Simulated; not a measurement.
Isolated molecules relaxed with PBE0-D4/def2-TZVP; ΔE leaves out vibrations. CCSD(T)/CBS adds triple-zeta CCSD(T) − MP2 to the extrapolated MP2 energy (def2 sets, frozen cores). This one scheme is used for every species. DFT in def2-TZVPP. Elements past krypton have def2 core potentials. For Ga, In outer-core shells are correlated without core-valence functions, which leaves a few kJ/mol of doubt a bond. Scalar relativity is left out up to krypton. One conformer a species, not always the lowest.

`O[CH2][GaH][OH]` + `[NH2][InH2]` → `[OH][GaH][NH][InH2]` + CH₃OH  (ligand exchange at a Ga–C bond)

`O[CH2][GaH][OH]`:

Z-matrix (Å, degrees):
```
C
Ga 1 1.994
O 1 1.425 2 111.7
H 1 1.097 2 112.7 3 -126.7
H 1 1.094 2 108.5 3 116.7
O 2 1.792 1 112.5 3 -5.4
H 2 1.560 1 132.4 3 174.0
H 3 0.959 1 108.5 2 -74.4
H 6 0.961 2 110.9 1 -6.2
```

`[NH2][InH2]`:

```xyz
6

N     0.519    0.737    0.550
In   -0.467   -0.665   -0.495
H     0.373    0.922    1.528
H     1.217    1.348    0.161
H    -0.033   -0.774   -2.148
H    -1.609   -1.568    0.405
```

`[OH][GaH][NH][InH2]`:

Cartesian coordinates in Å:
```
O -1.406 2.182 0.958
Ga -0.150 0.904 0.874
N -0.312 -0.196 -0.565
In 0.830 -1.776 -1.127
H -1.320 2.762 1.716
H 0.963 0.779 1.955
H -1.093 0.026 -1.169
H 0.349 -2.569 -2.569
H 2.138 -2.111 -0.073
```

CH₃OH:

Z-matrix (Å, degrees):
```
C
O 1 1.409
H 1 1.097 2 112.4
H 1 1.090 2 107.0 3 -118.5
H 1 1.097 2 112.4 3 123.0
H 2 0.959 1 108.5 3 -61.6
```

```csv
level,ΔE (kJ/mol)
BLYP-D4,-73.8
r2SCAN,-78.8
BHLYP,-85.2
MP2/def2-SVP,-104.4
```

(1) What does CCSD(T)/CBS give? (An estimate is asked.)

Largest T1 diagnostic among the species: 0.016.

## Answers

(1) The program gave: -87.8 kJ/mol. The listed levels differ from it by 14.0, 9.0, 2.6, -16.6 kJ/mol.

From BLYP to BHLYP (50 % exact exchange), in def2-TZVPP and without D4, ΔE moves by −12.5 kJ/mol. Leaving LDA and LC-ωPBE aside and taking each functional with its dispersion term where it has one, the values, not all of them listed here, spread over 17.9 kJ/mol, from BHLYP-D4 to revPBE-D4.

CCSD(T)/CBS has its own doubt, a few kJ/mol and more with outer-core shells, so smaller differences from it don't rank the levels.

Wall times of runs on species here (6 to 9 atoms): revPBE-D4/def2-TZVPP single point (4 runs), 1 to 2.3 s each; PBE0-D4/def2-TZVPP single point (4 runs), 1.2 to 3.9 s each; BHLYP-D4/def2-TZVPP single point (4 runs), 1.3 to 5.5 s each; CCSD(T)/def2-SVP single point (4 runs), 0.55 to 11 s each; PBE0-D4/def2-TZVP relaxation (4 runs), 6 to 37 s each; PBE0-D4/def2-TZVP vibrational analysis (4 runs), 29 s to 3 min each. They ran on 2 to 4 threads of Arm Neoverse V1 or Arm Neoverse V2 (where recorded). Some hosts were shared, and the program was a development build.
